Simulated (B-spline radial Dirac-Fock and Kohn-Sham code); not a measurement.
Neutral meitnerium: differential elastic cross section for positrons at 53.8 keV

Calculated with a radial finite-basis atomic code, using relativistic (Dirac) partial waves in the static field of the Dirac-Fock atom, without polarisation or absorption potentials.

The run's input, task.json:

```json
{"items": [{
  "Z": 109,
  "q": 0,
  "cfg": [[1, 0, 2], [2, 0, 2], [2, 1, 6], [3, 0, 2], [3, 1, 6], [3, 2, 10], [4, 0, 2], [4, 1, 6], [4, 2, 10], [4, 3, 14], [5, 0, 2], [5, 1, 6], [5, 2, 10], [5, 3, 14], [6, 0, 2], [6, 1, 6], [6, 2, 7], [7, 0, 2]],
  "A": 277,
  "rrms": 6.0196,
  "do": "elastic",
  "energies": [[53800.0, 1]],
  "theta": [0, 10, 20, 30, 40, 50, 60, 70, 80, 90, 100, 110, 120, 130, 140, 150, 160, 170, 180]
}]}
```

Launch: `python xray2_run.py task.json out`

```
θ (°)  dσ/dΩ (Å²/sr)  Sherman function
    0            177             0.000
   10          0.218             0.001
   20         0.0222             0.002
   30        0.00569             0.003
   40        0.00208             0.004
   50       0.000955             0.006
   60       0.000510             0.007
   70       0.000304             0.007
   80       0.000197             0.008
   90       0.000137             0.008
  100       0.000100             0.008
  110       7.71e-05             0.008
  120       6.19e-05             0.007
  130       5.18e-05             0.006
  140       4.49e-05             0.005
  150       4.02e-05             0.004
  160       3.73e-05             0.003
  170       3.56e-05             0.001
  180       3.51e-05             0.000
```

The total elastic cross section is 0.434 Å², the first transport cross section 0.00374 Å² and the second, weighted with (3/2) sin²θ, 0.00876 Å². The mean deflection is ⟨1 − cos θ⟩ = 0.00861, and 0.10 % of the collisions scatter beyond 90°.
